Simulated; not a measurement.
C2H5F3OSn, SMILES `CC[O][Sn]([F])([F])[F]` at its PBE0-D4/def2-TZVP geometry, where that method's forces vanish. The species carries charge 0 and has multiplicity 1. Sn takes the def2 core potential.

```xyz
12

C     0.5865   -1.7946   -0.8132
C     0.2757   -0.3281   -0.6688
O    -0.1969   -0.1123    0.6670
Sn   -0.6993    1.6436    1.2448
F    -2.1068    2.3699    0.2125
F    -1.2678    1.5868    3.0381
F     0.7265    2.8796    1.1266
H    -0.3075   -2.3955   -0.6386
H     0.9513   -1.9995   -1.8228
H     1.3541   -2.0965   -0.0988
H    -0.4895   -0.0262   -1.3934
H     1.1736    0.2731   -0.8534
```

(1) What forces (eV/Å) does PBE-D4/def2-TZVPP give on these atoms? (Best estimate.)

Answers

(1) Computed: 
```
C1  -0.003 -0.035  0.028
C2   0.079  0.043 -0.266
O3   0.029 -0.678  0.284
Sn4  0.023 -0.056 -0.040
F5  -0.593  0.304 -0.430
F6  -0.232 -0.036  0.739
F7   0.598  0.518 -0.046
H8  -0.170 -0.134  0.028
H9   0.071 -0.045 -0.195
H10  0.156 -0.076  0.134
H11 -0.149  0.067 -0.173
H12  0.190  0.127 -0.063
```

Wall times of runs on this molecule (12 atoms): PBE-D4/def2-TZVPP single point, 4.8 s; PBE0-D4/def2-TZVPP single point, 9.5 s; PBE0-D4/def2-TZVP relaxation, 60 s; PBE0-D4/def2-TZVP vibrational analysis, 6.8 min. They ran on 4 threads of Arm Neoverse V1. The hosts were shared with other jobs. The program was a development build.
